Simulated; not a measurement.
C₄H₁₀FGa, SMILES `C[CH2][Ga]([F])[CH2]C` at its PBE0-D4/def2-TZVP geometry, where that method's forces vanish. Charge 0, multiplicity 1.

| atom | x (Å) | y (Å) | z (Å) |
| --- | --- | --- | --- |
| C1 | -2.119 | 1.823 | 0.961 |
| C2 | -1.846 | 0.547 | 0.173 |
| Ga3 | 0.056 | 0.066 | 0.033 |
| F4 | 1.126 | 1.348 | 0.646 |
| C5 | 1.056 | -1.495 | -0.623 |
| C6 | 2.564 | -1.289 | -0.708 |
| H7 | -1.593 | 2.679 | 0.534 |
| H8 | -3.187 | 2.062 | 0.977 |
| H9 | -1.786 | 1.737 | 1.997 |
| H10 | -2.378 | -0.307 | 0.607 |
| H11 | -2.229 | 0.632 | -0.851 |
| H12 | 0.639 | -1.777 | -1.596 |
| H13 | 0.814 | -2.330 | 0.044 |
| H14 | 2.987 | -1.008 | 0.258 |
| H15 | 3.073 | -2.198 | -1.043 |
| H16 | 2.823 | -0.491 | -1.407 |

Q: For each bond, give half the difference of the two atoms' forces along it (eV/Å; positive pushes the atoms apart) under PBE-D4, r2SCAN-D4, B3LYP-D4, ωB97M-V in def2-TZVPP. (Best estimate.)

A: The calculation gave: 
```csv
bond,length (Å),PBE-D4,r2SCAN-D4,B3LYP-D4,ωB97M-V
C1–C2,1.524,-0.03,0.12,0.18,0.24
C1–H7,1.092,0.11,-0.04,-0.07,-0.08
C1–H8,1.094,0.11,-0.02,-0.07,-0.10
C1–H9,1.092,0.11,-0.04,-0.07,-0.08
C2–Ga3,1.967,-0.06,-0.03,0.04,-0.07
C2–H11,1.097,0.11,-0.02,-0.11,-0.09
Ga3–F4,1.778,0.46,0.00,0.22,0.08
Ga3–C5,1.967,-0.06,-0.03,0.04,-0.06
C5–C6,1.525,-0.03,0.12,0.18,0.24
C5–H12,1.095,0.11,-0.02,-0.10,-0.09
C5–H13,1.097,0.11,-0.02,-0.10,-0.09
C6–H14,1.092,0.11,-0.04,-0.07,-0.08
C6–H15,1.094,0.11,-0.02,-0.07,-0.10
C6–H16,1.092,0.11,-0.04,-0.07,-0.08
```

B3LYP here is the variant with VWN-RPA as its local correlation; programs differ in this.

Results of the Gaussian-basis code of the program.

Wall-clock times of runs on this molecule (16 atoms): PBE-D4/def2-TZVPP single point, 5.5 s; PBE0-D4/def2-TZVPP single point, 7.5 s; r2SCAN-D4/def2-TZVPP single point, 11 s; B97M-V/def2-TZVPP single point, 20 s; wB97M-V/def2-TZVPP single point, 26 s; PBE0-D4/def2-TZVP vibrational analysis, 9.2 min. They ran on 4 threads of Arm Neoverse V2. The hosts were shared, so the times are rough. The program was a development build.
